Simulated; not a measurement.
Reaction (homolysis of the C–C bond): `OCC[SiH3]` → `[CH2]O`• + `[CH2][SiH3]`•

Program: an electronic-structure code. Geometries: PBE0-D4/def2-TZVP. ΔE: electronic, gas phase. CCSD(T)/CBS is the MP2 limit (def2-TZVPP, def2-QZVPP) plus CCSD(T) − MP2 in def2-TZVPP, frozen cores. DFT in def2-TZVPP. B3LYP here is the variant with VWN-RPA as its local correlation; programs differ in this. HSE06 is defined as in plane-wave codes. Open shells (•) are unrestricted, without spin–orbit coupling. One conformer a species, not always the lowest.

```csv
level,ΔE (kJ/mol),difference from CCSD(T)/CBS
LDA (SPW92),427.7,52.8
r2SCAN-D4,337.1,-37.8
PBE0-D4,360.6,-14.3
B3LYP-D4,347.1,-27.8
r2SCANh-D4,337.2,-37.7
r2SCAN0-D4,337.5,-37.4
HSE06-D4,360.7,-14.2
BHLYP-D4,341.6,-33.3
CAM-B3LYP-D4,353.5,-21.4
ωB97X-V,370.5,-4.4
B2PLYP,352.0,-22.9
PBE-QIDH,369.5,-5.4
PBE,353.8,-21.1
revPBE,328.7,-46.2
BLYP,323.7,-51.2
r2SCAN,334.8,-40.1
PBE0,353.7,-21.2
B3LYP,334.5,-40.4
r2SCANh,334.9,-40.0
r2SCAN0,334.9,-40.0
HSE06,354.3,-20.6
BHLYP,332.4,-42.5
CAM-B3LYP,346.5,-28.4
LC-ωPBE,351.2,-23.7
RPA@PBE/def2-TZVPP,358.0,-16.9
HF/def2-SVP,255.3,-119.6
MP2/def2-SVP,384.1,9.2
CCSD/def2-SVP,358.3,-16.6
CCSD(T)/def2-SVP,366.5,-8.4
HF/def2-TZVPP,243.9,-131.0
MP2/def2-TZVPP,388.4,13.5
SCS-MP2/def2-TZVPP,381.2,6.3
CCSD/def2-TZVPP,355.9,-19.0
CCSD(T)/def2-TZVPP,366.6,-8.3
HF/def2-QZVPP,243.1,-131.8
MP2/def2-QZVPP,392.9,18.0
SCS-MP2/def2-QZVPP,386.3,11.4
HF/CBS(def2),243.0,-131.9
MP2/CBS(def2),396.7,21.8
CCSD/CBS(def2),364.1,-10.8
CCSD(T)/CBS,374.9,0
```

(1) What do rigid-rotor, harmonic-oscillator terms from PBE0-D4/def2-TZVP frequencies (298.15 K, 1 bar) make of the CCSD(T)/CBS value? (Best estimate.)

Largest T1 diagnostic among the species: 0.016.

## Answers

(1) The calculation gave: ΔZPE = -28.4 kJ/mol, ΔH = +352.8 kJ/mol, ΔS = 197 J/(mol·K), ΔG = +294.2 kJ/mol. Open shells count their whole term as degenerate. Modes under 50 cm⁻¹ make the entropy rough.

From BLYP to BHLYP (50 % exact exchange), in def2-TZVPP and without D4, ΔE moves by +8.7 kJ/mol. In def2-TZVPP, CCSD(T) changes the Hartree–Fock value by +122.7 kJ/mol (the triples alone add +10.7 kJ/mol) and MP2 changes it by +144.5 kJ/mol; breaking electron pairs costs correlation energy, which Hartree–Fock lacks.

CCSD(T)/CBS has its own doubt, a few kJ/mol and more with outer-core shells, so smaller differences from it don't rank the levels.

Wall-clock times of runs on species here (5 to 12 atoms): CCSD(T)/def2-SVP single point (3 runs), 0.7 to 2.6 s each; PBE0-D4/def2-TZVPP single point (3 runs), 1.1 to 2.1 s each; B3LYP-D4/def2-TZVPP single point (3 runs), 1.2 to 3.5 s each; r2SCANh-D4/def2-TZVPP single point (3 runs), 2.2 to 3.8 s each; MP2/def2-QZVPP single point (3 runs), 3.6 to 20 s each; PBE0-D4/def2-TZVP vibrational analysis (3 runs), 20 to 92 s each. They ran on 2 to 4 threads of Arm Neoverse V2 (where recorded). Some hosts were shared, and the program was a development build.
